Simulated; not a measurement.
Results at the PBE0-D4/def2-TZVP geometry: HOMO–LUMO gap (B3LYP/def2-TZVPP) 5.04 eV; size of the dipole moment (PBE/def2-TZVPP) 1.71 D; size of the dipole moment (B3LYP/def2-TZVPP) 1.78 D.

Which molecule gave them?
A. `[SiH3][SiH2][SnH3]`
B. `FB1C[SiH]1Br`
C. `C=CNCF`
D. `CC#CC[SiH3]`

B. The others give `C=CNCF`: 6.55, 2.11, 2.17; `[SiH3][SiH2][SnH3]`: 6.93, 0.28, 0.36; `CC#CC[SiH3]`: 7.12, 0.61, 0.55.

B3LYP here is the variant with VWN-RPA as its local correlation; programs differ in this.

Wall times of runs on species here: PBE0-D4/def2-TZVP vibrational analysis (2 runs), 1.8 to 3.1 min each. They ran on 4 threads of Arm Neoverse V1 (where recorded). Some shared hosts; development build.
